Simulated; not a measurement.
Mg₂Al₂. Charge 0, multiplicity 1. Geometry relaxed at PBE0-D4/def2-TZVP.

```tsv
atom	x (Å)	y (Å)	z (Å)
Al1	-0.6272	0.5734	-1.3934
Al2	1.2508	-0.9824	-0.3631
Mg3	-1.2601	-0.9801	0.8178
Mg4	0.6366	1.3891	0.9388
```

The restricted singlet is unstable: a solution with broken spin symmetry lies lower. The structure comes from a short search, and lower isomers may exist.

**Question.** Estimate the harmonic wavenumbers at RKS PBE0-D4/def2-TZVP (unscaled). Is this a minimum?

**Answer.** 139, 151, 153, 218, 241, 280 cm⁻¹. Yes, no mode is imaginary beyond noise. Zero-point energy 7.1 kJ/mol. It took 74 s on 2 threads of Intel Xeon Platinum 8488C on a shared host.
